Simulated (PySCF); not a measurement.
C₂H₃AlF₂. Atoms are numbered in the order given.

```xyz
8

Al     0.0365     0.4810     0.0000
F      0.9715     1.8506     0.0000
F     -1.6103     0.6896     0.0000
C      0.7622    -1.2966     0.0000
C     -0.0537    -2.3656     0.0000
H      1.8444    -1.4818     0.0000
H      0.3260    -3.3954     0.0000
H     -1.1455    -2.2643     0.0000
```

Coordinates come from a B3LYP-D3(BJ)/def2-SVP optimisation. The values are those of a single conformer.

Computed with PBE/def2-TZVP run with PySCF.

ESP charges are fitted to the potential on shells at 1.4 to 2.0 van der Waals radii. Atomic charges (e):

```json
[
 {"atom": "Al1", "Mulliken": "0.68", "ESP fit": "1.15", "IAO": "1.39", "meta-Löwdin": "1.23", "Löwdin": "0.06"},
 {"atom": "F2", "Mulliken": "-0.31", "ESP fit": "-0.45", "IAO": "-0.55", "meta-Löwdin": "-0.51", "Löwdin": "0.00"},
 {"atom": "F3", "Mulliken": "-0.31", "ESP fit": "-0.43", "IAO": "-0.55", "meta-Löwdin": "-0.51", "Löwdin": "0.00"},
 {"atom": "C4", "Mulliken": "-0.23", "ESP fit": "-0.56", "IAO": "-0.52", "meta-Löwdin": "-0.41", "Löwdin": "-0.29"},
 {"atom": "C5", "Mulliken": "-0.23", "ESP fit": "-0.19", "IAO": "-0.24", "meta-Löwdin": "-0.19", "Löwdin": "-0.17"},
 {"atom": "H6", "Mulliken": "0.13", "ESP fit": "0.20", "IAO": "0.17", "meta-Löwdin": "0.14", "Löwdin": "0.15"},
 {"atom": "H7", "Mulliken": "0.12", "ESP fit": "0.16", "IAO": "0.15", "meta-Löwdin": "0.13", "Löwdin": "0.12"},
 {"atom": "H8", "Mulliken": "0.14", "ESP fit": "0.12", "IAO": "0.16", "meta-Löwdin": "0.13", "Löwdin": "0.13"}
]
```
